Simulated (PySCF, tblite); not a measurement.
Isomers of C4H5F3SSi. Method: GFN2-xTB as coded in tblite; computed harmonic values from a numerical Hessian at the method's own geometry, unscaled. Against measured fundamentals such values can be off by several per cent, at times by over 20. Modes of hydrogen on silicon and sulfur can be 10 to 20 % off. One conformer each.

Electronic energies: PBE0/pcSseg-1 single points on the GFN2-xTB geometries (PySCF, gas phase).

```csv
SMILES,"electronic energy, lowest = 0 (kcal/mol)"
FC(F)=C(F)S[C@H]1C[SiH2]1,78.9
CC#C[Si@@H](S)C(F)(F)F,22.9
C#C[Si@H](F)SCC(F)F,0.0
C#C[SiH2]SCC(F)(F)F,32.0
FC(F)(F)C1=CSC[SiH2]1,10.2
FCC(=C=S)[SiH2]C(F)F,52.4
```

How do GFN2-xTB zero-point energies change the relative energies?

```csv
SMILES,ZPE (kcal/mol),of it from modes above 1550 cm⁻¹,electronic (kcal/mol),"with ZPE, lowest = 0 (kcal/mol)",lowest mode (cm⁻¹),rings
C#C[Si@H](F)SCC(F)F,50.6,24.1,0.0,0.0,31,0
FC(F)(F)C1=CSC[SiH2]1,49.9,21.9,10.2,9.5,18,1
CC#C[Si@@H](S)C(F)(F)F,48.1,23.1,22.9,20.3,19i,0
C#C[SiH2]SCC(F)(F)F,48.5,23.2,32.0,29.9,27,0
FCC(=C=S)[SiH2]C(F)F,49.1,21.8,52.4,50.9,11,0
FC(F)=C(F)S[C@H]1C[SiH2]1,48.9,22.4,78.9,77.2,34,1
```

The zero-point energies span 2.5 kcal/mol, from `CC#C[Si@@H](S)C(F)(F)F` to `C#C[Si@H](F)SCC(F)F`. Slightly imaginary modes are left out of the zero-point energy: `CC#C[Si@@H](S)C(F)(F)F` 19.3i cm⁻¹. The order is unchanged.

And how do the electronic energies of GFN2-xTB itself compare?

`C#C[Si@H](F)SCC(F)F` 0.0; `FC(F)(F)C1=CSC[SiH2]1` 10.4; `CC#C[Si@@H](S)C(F)(F)F` 25.4; `C#C[SiH2]SCC(F)(F)F` 30.3; `FCC(=C=S)[SiH2]C(F)F` 39.0; `FC(F)=C(F)S[C@H]1C[SiH2]1` 66.1 kcal/mol, lowest = 0. Against the energies above, taken from the same isomer `C#C[Si@H](F)SCC(F)F`, the largest difference is 13.4 kcal/mol.

What do entropy and thermal enthalpy add at 298.15 K and 1 bar (rigid rotor, harmonic oscillator, one conformer each)?

```csv
SMILES,point group,symmetry number,S (cal/(mol K)),H − H(0) (kcal/mol),ZPE + H − H(0) − TS (kcal/mol)
C#C[Si@H](F)SCC(F)F,C1,1,109.1,7.79,25.9
C#C[SiH2]SCC(F)(F)F,C1,1,107.8,7.69,24.1
FC(F)=C(F)S[C@H]1C[SiH2]1,C1,1,104.3,7.40,25.2
```

Not tabulated: `FC(F)(F)C1=CSC[SiH2]1` (lowest mode only 18 cm⁻¹); `CC#C[Si@@H](S)C(F)(F)F` (lowest mode only 19i cm⁻¹); `FCC(=C=S)[SiH2]C(F)F` (lowest mode only 11 cm⁻¹).

Wall times with 14 atoms in the input: PBE0/pcSseg-1 NMR shielding in PySCF (6 runs), 49 to 96 s each. They ran on one thread of various Arm Neoverse and Intel Xeon processors. Each time covers all that its run computed. The hosts were shared with other jobs.
